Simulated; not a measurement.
The numbers below are computed, except where a source is named.
The californium ion Cf2+, configuration [Rn] 5f7 6d1 7s2 (not the ground configuration). Level of theory: scalar-relativistic Kohn-Sham, PBE, spin-polarised, spherical densities, finite nucleus; open shells are filled with parallel spins first (spin-orbit coupling, left out, can overturn this in heavy ions); Fermi nuclear charge, rms radius 5.84 fm (estimated from 0.836 A^(1/3) + 0.57 fm) (a radial shooting solver on a logarithmic mesh with Libxc functionals).

X-ray form factor f0, the Fourier transform of the density (f0(0) = 96):

sin(theta)/lambda (1/angstrom),f0 (electrons)
0.05,94.775
0.1,91.540
0.15,87.221
0.2,82.580
0.25,78.002
0.3,73.632
0.4,65.738
0.5,59.096
0.6,53.568
0.8,44.866
1,38.285
1.25,31.985
1.5,26.966
2,19.541

Timing: the calculation behind this took 0.26 s (wall time) on one thread (processor not recorded).
